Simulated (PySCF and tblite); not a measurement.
Values are calculated unless marked as measured or tabulated.
System: C2H9ClP2Si2, numbered as in [PH2:1][Si@@H:2]1[CH2:3][CH2:4][Si@H:5]([Cl:6])[PH:7]1.

Motion: pyramidal inversion at P7. GFN2-xTB gives an electronic barrier of 19.5 kcal/mol and a reaction energy of 0.5 kcal/mol.

revPBE/pcSseg-1 + D3(BJ) on GFN2-xTB geometries gives 18.1 kcal/mol and k(298 K) = 0.54 s⁻¹.

What does PBE0/def2-SVP + D3(BJ) give on GFN2-xTB geometries?

A barrier of 18.4 kcal/mol, 0.3 above the first DFT barrier (from unrounded values), a reaction energy of 0.2 kcal/mol and, with GFN2-xTB thermal terms, ΔG‡(298 K) = 18.1 kcal/mol and k = 0.34 s⁻¹ (1 equivalent path).

Programs: tblite and PySCF.

Cost: the calculation behind this (16 atoms in its input) took 8.9 min of wall time on one thread of AMD EPYC, with a peak memory of 0.86 GiB. The host was shared with other jobs, which can slow a run.
